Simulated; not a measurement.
Reactions of `F[Si](F)(Cl)[NH][GeH2][Cl]`.

Computed with an electronic-structure code on PBE0-D4/def2-TZVP structures; ΔE is electronic, products minus reactants. CCSD(T)/CBS adds triple-zeta CCSD(T) − MP2 to the extrapolated MP2 energy (def2 sets, frozen cores). This one scheme is used for every species. DFT in def2-TZVPP. No spin–orbit coupling; open shells (•) take unrestricted orbitals. Elements past krypton have def2 core potentials. For Ge, I outer-core shells are correlated without core-valence functions, which leaves a few kJ/mol of doubt a bond. Scalar relativity is left out up to krypton. One conformer a species, not always the lowest.

```csv
reaction,CCSD(T)/CBS(def2) (kcal/mol)
`F[Si](F)(Cl)[NH][GeH2][Cl]` + `F[SiH2]Cl` → `[F][GeH2][Cl]` + `F[Si](F)(Cl)N[SiH2]Cl`,9.4
`F[Si](F)(Cl)[NH][GeH2][Cl]` → `[Cl][GeH]` + `N[Si](F)(F)Cl`,32.7
`F[Si](F)(Cl)[NH][GeH2][Cl]` + CH₃OH → `C[O][GeH2][Cl]` + `N[Si](F)(F)Cl`,?
`F[Si](F)(Cl)[NH][GeH2][Cl]` + `S[SiH2]Cl` → `F[Si](F)(Cl)S[SiH2]Cl` + `[NH2][GeH2][Cl]`,4.9
`F[Si](F)(Cl)[NH][GeH2][Cl]` + `CN[SiH2]Cl` → `C[N]([SiH2]Cl)[GeH2][Cl]` + `N[Si](F)(F)Cl`,-0.2
`F[Si](F)(Cl)[NH][GeH2][Cl]` → `[Cl][GeH2]`• + `[NH][Si](F)(F)Cl`•,105.1
`F[Si](F)(Cl)[NH][GeH2][Cl]` + HI → `F[Si](F)(Cl)I` + `[NH2][GeH2][Cl]`,1.7
`F[Si](F)(Cl)[NH][GeH2][Cl]` + `CO[SiH3]` → `F[Si](F)(Cl)O[SiH3]` + `C[NH][GeH2][Cl]`,?
`F[Si](F)(Cl)[NH][GeH2][Cl]` + HI → `[Cl][GeH2][I]` + `N[Si](F)(F)Cl`,-13.9
`F[Si](F)(Cl)[NH][GeH2][Cl]` + H₂ → `F[SiH](Cl)[NH][GeH2][Cl]` + H–F,?
```

**Question.** Fill in the missing values. (Best estimate.)

**Answer.** Computed: `F[Si](F)(Cl)[NH][GeH2][Cl]` + CH₃OH → `C[O][GeH2][Cl]` + `N[Si](F)(F)Cl`: -0.7 kcal/mol; `F[Si](F)(Cl)[NH][GeH2][Cl]` + `CO[SiH3]` → `F[Si](F)(Cl)O[SiH3]` + `C[NH][GeH2][Cl]`: -17.0 kcal/mol; `F[Si](F)(Cl)[NH][GeH2][Cl]` + H₂ → `F[SiH](Cl)[NH][GeH2][Cl]` + H–F: +30.8 kcal/mol.

Largest T1 diagnostic: 0.013, for `[Cl][GeH]`.

Wall times of runs on species here (2 to 13 atoms): PBE0-D4/def2-TZVPP single point (24 runs), 0.05 to 8.5 s each on 2 to 4 threads, plus one NVIDIA H100 GPU for 5 of the runs; PBE0-D4/def2-TZVP vibrational analysis (19 runs), 0.15 s to 3.3 min each on 2 to 4 threads, plus one NVIDIA H100 GPU for one of the runs. They ran on various AMD EPYC, Arm Neoverse and Intel Xeon processors (where recorded). Some hosts and some GPUs were shared, and the program was a development build.
